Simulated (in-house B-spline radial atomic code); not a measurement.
Spin-orbit splittings of orbital energies (j = l + 1/2 less j = l - 1/2) and ratios of mean radii (lower j over upper j) along the 51-electron series, configuration [Kr] 4d10 4f5. Computed with an all-electron radial atomic-structure program (B-spline basis): Dirac-Hartree-Fock, average of the configuration, finite nuclei.

```csv
ion,Z,splitting of 3d (eV),radius ratio of 3d,splitting of 3p (eV),radius ratio of 3p,splitting of 4p (eV),radius ratio of 4p
Po33+,84,117.89,0.96876,563.85,0.90717,158.27,0.9286
At34+,85,124.73,0.96799,598.91,0.90464,169.24,0.92682
Rn35+,86,131.88,0.96721,635.8,0.90207,180.84,0.92499
Fr36+,87,139.34,0.96641,674.65,0.89944,193.09,0.92313
Ra37+,88,147.12,0.96561,715.54,0.89676,206.03,0.92122
Ac38+,89,155.23,0.9648,758.58,0.89401,219.7,0.91926
Th39+,90,163.68,0.96397,803.84,0.89121,234.11,0.91725
Pa40+,91,172.47,0.96314,851.48,0.88834,249.33,0.9152
U41+,92,181.63,0.96229,901.54,0.88541,265.38,0.91309
```

(1) With what power of Z does the column «splitting of 3p (eV)» change over this range?

Answers

(1) A fit of the logarithm of its size against log Z from Z = 84 to 92 has slope 5.16. An unscreened hydrogenic electron would give 4 at low Z; screening and relativity both raise the apparent power.

Cost: 9 timed runs behind this took 0.79 to 1.2 s of wall time each (median 0.91 s), on one thread (processor not recorded).
